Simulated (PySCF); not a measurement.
Species: Cu(CNMe)H, C2H4CuN (singlet state).
Cartesian coordinates in Å at the PBE0-D3(BJ)/def2-SVP level; atoms count from 1:
```xyz
8
C2H4CuN angstrom
Cu    -0.008    0.012   -2.774
C     -0.005    0.005   -0.916
N      0.001   -0.002    0.250
C      0.005   -0.007    1.656
H      0.289    0.986    2.033
H      0.724   -0.751    2.027
H     -0.997   -0.259    2.032
H     -0.009    0.017   -4.308
```

Computed with delta-SCF UKS SCAN, pcX-2 on the ionised atom (unc-x2c-TZVPall on a metal), pcseg-1 elsewhere, spin-free X2C in PySCF 2.14.0. Every row has its own mixed basis.

| ionised atom | basis functions | E(ground) (Eh) | binding energy (eV) |
| --- | --- | --- | --- |
| C2 | 124 | -1785.27930 | 292.715 |
| C4 | 124 | -1785.27518 | 293.772 |
| N3 | 124 | -1785.28948 | 406.876 |

Task: Fill in the total energy of each core-ionised state.

Result: With binding energy = E(ionised) − E(ground) and 27.2114 eV a hartree:

```tsv
atom	binding energy (Eh)	E(ionised) (Eh)
C2	10.7571	-1774.5222
C4	10.7959	-1774.4793
N3	14.9524	-1770.3371
```

Task: How much do the ground-state energies differ, and what would follow from using one of them for all holes?

Result: They run from -1785.2895 Eh (core basis on N3) to -1785.2752 Eh (on C4), 0.0143 Eh or 0.39 eV apart, for one and the same state in different bases and grids. Pairing the ion of C4 with the ground state of N3 would put its binding energy 0.39 eV too high.

The listed C 1s values span 1.05 eV, from C2 (bonded to N and Cu) to C4 (bonded to N and 3 H).

Only 1s holes are shown. Geometry: PBE0-D3(BJ)/def2-SVP; no solvent, vibrations or thermal averaging. Metal 2p energies of this one-determinant scheme are less reliable than its 1s energies.

Run time: the PySCF run behind this (8 atoms in its input) took 24 s of wall time on one thread (processor not recorded).
